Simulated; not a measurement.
`[BH2][AlH][N](C)[SiH3]` and `BN(C)[SiH3]` differ in one atom or group.

PBE0-D4/def2-TZVP geometries, multiplicity 1. Each molecule was computed in one conformer, which needn't be the lowest.

```tsv
property	`[BH2][AlH][N](C)[SiH3]`
HOMO energy (PBE0/def2-TZVPP) / eV	-7.15
LUMO energy (ωB97M-V/def2-TZVPP) / eV	-0.48
HOMO energy (PBE/def2-TZVPP) / eV	-5.93
LUMO energy (PBE/def2-TZVPP) / eV	-3.48
HOMO–LUMO gap (ωB97M-V/def2-TZVPP) / eV	8.97
LUMO energy (PBE0/def2-TZVPP) / eV	-2.45
```

Question: What does the change do to each property? (Best estimate.)

Answer: Computed: 
| property | `BN(C)[SiH3]` | shift |
| --- | --- | --- |
| HOMO energy (PBE0/def2-TZVPP) / eV | -8.02 | -0.87 |
| LUMO energy (ωB97M-V/def2-TZVPP) / eV | 1.65 | 2.13 |
| HOMO energy (PBE/def2-TZVPP) / eV | -6.79 | -0.86 |
| LUMO energy (PBE/def2-TZVPP) / eV | -1.09 | 2.39 |
| HOMO–LUMO gap (ωB97M-V/def2-TZVPP) / eV | 11.96 | 2.99 |
| LUMO energy (PBE0/def2-TZVPP) / eV | -0.14 | 2.31 |

With PBE0 the HOMO falls by 0.87 eV and the LUMO rises by 2.31 eV, so the gap widens by about 3.18 eV. PBE moves the HOMO by -0.86 eV and ωB97M-V by -0.86 eV.

Positive LUMOs are unbound, so they and the gaps depend on the basis.

Wall-clock times of runs on species here (12 to 14 atoms): PBE0-D4/def2-TZVPP single point (2 runs), 4.1 to 4.9 s each on 2 to 4 threads; PBE0-D4/def2-TZVP vibrational analysis, 3.8 min on 2 threads. The processor was Arm Neoverse V2 (where recorded). Some hosts were shared, and the program was a development build.
